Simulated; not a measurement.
Rf4+, 100 electrons, occupied as [Rn] 5f14 (the NIST ground configuration).

Calculated with a radial shooting solver on a logarithmic mesh with Libxc functionals: non-relativistic Kohn-Sham, PBE, spin-polarised, spherical densities, point nucleus; relativity is left out, which matters for an element this heavy.

Energy parts (eV):
| part | energy |
|---|---|
| total | -934411.93 |
| kinetic | 934247.95 |
| electron-nucleus | -2213667.38 |
| Hartree | 359487.09 |
| exchange-correlation | -14479.58 |

Orbitals (lengths in bohr, moments of r in powers of bohr):
orbital  occ.  eigenvalue (eV)      <r^2>
1s          2        -129622.6  0.0002819
2s          2        -23074.28   0.004288
2p          6        -22418.37   0.003138
3s          2        -6075.998    0.02536
3p          6        -5746.138    0.02299
3d         10        -5129.648    0.01719
4s          2        -1656.576     0.1091
4p          6        -1497.557     0.1081
4d         10        -1199.254     0.1041
4f         14        -780.6077    0.09130
5s          2        -397.4918     0.4333
5p          6        -331.0378     0.4628
5d         10        -212.0067     0.5443
5f         14         -67.3070     0.9082
6s          2         -85.6201      2.126
6p          6         -66.3211      2.592

The highest occupied level is 6p at -66.321 eV. For comparison, the ionisation energy in NIST's Atomic Spectra Database is 64 eV (theoretical). In exact Kohn-Sham theory the highest level is minus the ionisation energy, but local and semilocal functionals leave it too shallow, through self-interaction and a potential that decays too fast; potentials with the right tail come closer. The electron density at the nucleus is 8.152e+05 e/bohr^3.

The calculation behind this took 0.31 s of wall time on one thread (processor not recorded).
